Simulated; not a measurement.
Geometry optimisation, DFT r2SCAN, scalar-relativistic, plane waves, PAW.

input.yaml

```yaml
crystal:
  lattice:
    - [0.0, 5.43, 5.43]
    - [5.43, 0.0, 5.43]
    - [5.43, 5.43, 0.0]
  atoms:
    - { symbol: Si, position: [0.0, 0.0, 0.0] }
    - { symbol: Si, position: [0.125, 0.125, 0.125] }
    - { symbol: Si, position: [0.0, 0.0, 0.5] }
    - { symbol: Si, position: [0.125, 0.125, 0.625] }
    - { symbol: Si, position: [0.0, 0.5, 0.0] }
    - { symbol: Si, position: [0.125, 0.625, 0.125] }
    - { symbol: Si, position: [0.0, 0.5, 0.5] }
    - { symbol: Si, position: [0.125, 0.625, 0.625] }
    - { symbol: Si, position: [0.5, 0.0, 0.0] }
    - { symbol: Si, position: [0.625, 0.125, 0.125] }
    - { symbol: Si, position: [0.5, 0.0, 0.5] }
    - { symbol: Si, position: [0.625, 0.125, 0.625] }
    - { symbol: Si, position: [0.5, 0.5, 0.0] }
    - { symbol: Si, position: [0.625, 0.625, 0.125] }
    - { symbol: Si, position: [0.5, 0.5, 0.5] }
    - { symbol: Si, position: [0.625, 0.625, 0.625] }
    - { symbol: Si, position: [0.30847526, 1.0714577, 0.80522947] }
basis:
  ecutwfc: 500.0
kpoints:
  mp_grid: { grid: [2, 2, 2] }
hamiltonian:
  xc: r2scan
  pseudopotentials: { kind: paw, paw: { folder: soft_1 } }
scf:
  occupations: { method: gaussian, width: 0.02 }
  lower_state_search: "off"
relax:
  f_tol: 0.03
  max_steps: 60
  adjacent_minimum: "off"
output:
  write_density: true
  write_potential: true
  elf: true
  volumetric_format: npy
```

Command:

```bash
$ dft run input.yaml --threads 2 --pin off --max-ram 5120MiB --backend cpu --events-out ev --progress --plain --runs-dir out
```

**Question.** Where does it end, and by what steps?

**Answer.** The run converged. The force dipped under the threshold on the way, but the program's further checks kept it going. Limits of this set-up: coarse k mesh. After 7 steps the energy has fallen by 0.851 eV; Si13 moved furthest, 0.29 Å.

```csv
step,energy less start (eV),largest force component (eV/Å),accepted
0,0.0000,2.469,yes
1,-0.6620,1.074,yes
2,-0.8420,0.144,yes
3,-0.8486,0.072,yes
4,-0.8500,0.031,yes
5,-0.8483,0.056,no
6,-0.8506,0.016,yes
7,-0.8506,0.011,yes
```

```xyz
17
Lattice="0.0000 5.4300 5.4300 5.4300 0.0000 5.4300 5.4300 5.4300 0.0000" Properties=species:S:1:pos:R:3
Si 0.060 -0.078 -0.118
Si 1.434 1.407 1.305
Si 2.579 2.842 -0.130
Si 4.023 3.978 1.296
Si 2.724 0.037 2.676
Si 4.113 1.314 4.048
Si 5.393 2.702 2.679
Si 6.657 4.201 3.942
Si 0.059 2.830 2.791
Si 1.521 3.910 4.232
Si 2.614 5.362 2.782
Si 4.023 6.847 4.166
Si 2.880 2.546 5.598
Si 4.113 4.096 6.830
Si 5.394 5.464 5.441
Si 6.764 6.739 6.834
Si 10.137 6.151 7.421
```

Whether the end is a true minimum wasn't checked by a vibrational analysis.

Time of the run: 120 s on 2 threads of Intel(R) Xeon(R) Platinum 8488C (Sapphire Rapids), with other jobs on the host, peak memory 1.6 GiB.
